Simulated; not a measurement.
The gradient vanishes at this geometry of H6Si6 (drawn as [SiH]1=[SiH][SiH]=[SiH][SiH]=[SiH]1).

```xyz
12

Si     2.2001     0.0000     0.0000
Si     1.1000    -1.9053     0.0000
Si    -1.1000    -1.9053     0.0000
Si    -2.2001     0.0000     0.0000
Si    -1.1000     1.9053     0.0000
Si     1.1000     1.9053     0.0000
H      3.6825     0.0000     0.0000
H      1.8413    -3.1891     0.0000
H     -1.8413    -3.1891     0.0000
H     -3.6825     0.0000     0.0000
H     -1.8413     3.1891     0.0000
H      1.8413     3.1891     0.0000
```
Charge 0, spin multiplicity 1.

### Question
Minimum or saddle, according to PBE0-D3(BJ)/def2-TZVP, restricted?

### Answer
First-order saddle, 81i cm⁻¹. Vibrational wavenumbers (cm⁻¹): 81i, 82, 82, 147, 148, 272 (the lowest ones). The lowest imaginary mode moves mainly the six Si atoms, all equally, alternately above and below the ring plane. Stepping along it and relaxing lowers the energy by 0.61 kcal/mol: the bonds are kept (that point against this one: another conformation, Si–Si–Si–Si torsions 29° against 0°), and the point group is then D3d (minimum). The finite-difference Hessian keeps the D3 coordination weights fixed.
